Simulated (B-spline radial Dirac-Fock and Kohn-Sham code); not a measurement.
# Magnetic form factor of the 5f shell of Np⁸⁺

System: Np⁸⁺, configuration [Xe] 4f14 5d10 5f1 6s2 6p4.

Input of the calculation (task.json; shells as n, l, electrons):

```json
{"items": [{
  "Z": 93,
  "q": 8,
  "cfg": [[1, 0, 2], [2, 0, 2], [2, 1, 6], [3, 0, 2], [3, 1, 6], [3, 2, 10], [4, 0, 2], [4, 1, 6], [4, 2, 10], [4, 3, 14], [5, 0, 2], [5, 1, 6], [5, 2, 10], [5, 3, 1], [6, 0, 2], [6, 1, 4]],
  "A": 237,
  "rrms": 5.7436,
  "do": ["scatter"],
  "s": [0.0, 0.05, 0.1, 0.15, 0.2, 0.25, 0.3, 0.35, 0.4, 0.45, 0.5, 0.6, 0.7, 0.8, 0.9, 1.0, 1.1, 1.2, 1.4, 1.6, 1.8, 2.0, 2.5, 3.0, 3.5, 4.0, 5.0, 6.0],
  "pz": [0, 0.1, 0.15, 0.21, 0.31, 0.45, 0.66, 0.96, 1.4, 2.0, 3.0, 4.3, 6.3, 9.2, 13.0, 19.0, 28.0, 41.0, 60.0, 88.0, 130.0],
  "hv_scatter": [1000, 5000, 17479.3, 20000, 30000, 50000, 100000, 500000]
}]}
```

Launch: `python xray_run.py task.json out`

These are calculated numbers from a radial B-spline solver; the model is Dirac-Fock orbitals of the configuration average with a finite nucleus. ⟨j_K⟩ is the integral of the 5f radial density with the spherical Bessel function j_K(4πsr), s = sin θ/λ.

| s (Å⁻¹) | ⟨j0⟩ | ⟨j2⟩ | ⟨j4⟩ | ⟨j6⟩ |
| --- | --- | --- | --- | --- |
| 0 | 1.0000 | 0.0000 | 0.0000 | 0.0000 |
| 0.05 | 0.9737 | 0.0105 | 0.0000 | 0.0000 |
| 0.1 | 0.8987 | 0.0396 | 0.0007 | 0.0000 |
| 0.15 | 0.7858 | 0.0815 | 0.0030 | 0.0001 |
| 0.2 | 0.6501 | 0.1278 | 0.0085 | 0.0004 |
| 0.25 | 0.5074 | 0.1708 | 0.0180 | 0.0012 |
| 0.3 | 0.3714 | 0.2040 | 0.0313 | 0.0030 |
| 0.35 | 0.2521 | 0.2239 | 0.0475 | 0.0061 |
| 0.4 | 0.1547 | 0.2299 | 0.0650 | 0.0108 |
| 0.45 | 0.0808 | 0.2234 | 0.0819 | 0.0171 |
| 0.5 | 0.0290 | 0.2070 | 0.0967 | 0.0247 |
| 0.6 | -0.0221 | 0.1573 | 0.1157 | 0.0419 |
| 0.7 | -0.0284 | 0.1032 | 0.1188 | 0.0580 |
| 0.8 | -0.0151 | 0.0579 | 0.1089 | 0.0694 |
| 0.9 | 0.0024 | 0.0258 | 0.0913 | 0.0746 |
| 1 | 0.0169 | 0.0065 | 0.0710 | 0.0740 |
| 1.1 | 0.0261 | -0.0030 | 0.0515 | 0.0690 |
| 1.2 | 0.0301 | -0.0058 | 0.0348 | 0.0610 |
| 1.4 | 0.0276 | -0.0013 | 0.0117 | 0.0419 |
| 1.6 | 0.0190 | 0.0064 | 0.0010 | 0.0247 |

Radial moments of the shell: ⟨r²⟩ = 1.447, ⟨r⁴⟩ = 3.383, ⟨r⁶⟩ = 11.82 in powers of bohr.
